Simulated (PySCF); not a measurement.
Isomers of C4H11ClSi2, from PBE0-D3(BJ)/def2-SVP geometry optimisation, gas phase in PySCF 2.14.0. One conformer each, no zero-point energy, no frequencies.

Question: Which is lower in electronic energy at this level?
A. `[CH2:1]=[CH:2][CH2:3][SiH2:4][SiH2:5][CH2:6][Cl:7]` with C1–C2–C3–Si4 114°, C2–C3–Si4–Si5 -55°, C3–Si4–Si5–C6 58°, Si4–Si5–C6–Cl7 48°: A = 1494, B = 1064, C = 819.9 MHz, dipole 1.43 D
B. `[CH3:1][Si@H:2]1[CH2:3][Si@@H:4]([CH2:5][Cl:6])[CH2:7]1` with C3–Si4–C5–Cl6 -65°, C1–Si2–C3–Si4 102°, Si2–C3–Si4–C5 -100°, C3–Si4–C7–Si2 -13°, C1–Si2–C7–Si4 -103°: A = 2546, B = 809.4, C = 745.3 MHz, dipole 1.88 D

Answer: B. That is `C[Si@H]1C[Si@@H](CCl)C1`, 32.4 kcal/mol below the other.

| SMILES | mapped SMILES | E (Eh) | relative (kcal/mol) | relative (kJ/mol) | dipole (D) |
| --- | --- | --- | --- | --- | --- |
| C[Si@H]1C[Si@@H](CCl)C1 | [CH3:1][Si@H:2]1[CH2:3][Si@@H:4]([CH2:5][Cl:6])[CH2:7]1 | -1197.24573 | 0.0 | 0.0 | 1.88 |
| C=CC[SiH2][SiH2]CCl | [CH2:1]=[CH:2][CH2:3][SiH2:4][SiH2:5][CH2:6][Cl:7] | -1197.19408 | 32.4 | 135.6 | 1.43 |

As drawn, the lower has a four-membered ring, which the higher lacks; the higher has an Si–Si bond and a C=C bond outside aromatic rings, which the lower lacks.

Run times: two timed runs behind this (PBE0-D3(BJ)/def2-SVP geometry optimisation; inputs of 18 atoms) needed 2.8 min of wall time each, on one thread of Arm Neoverse V1 or Arm Neoverse V2. The hosts were shared, so the times are rough.
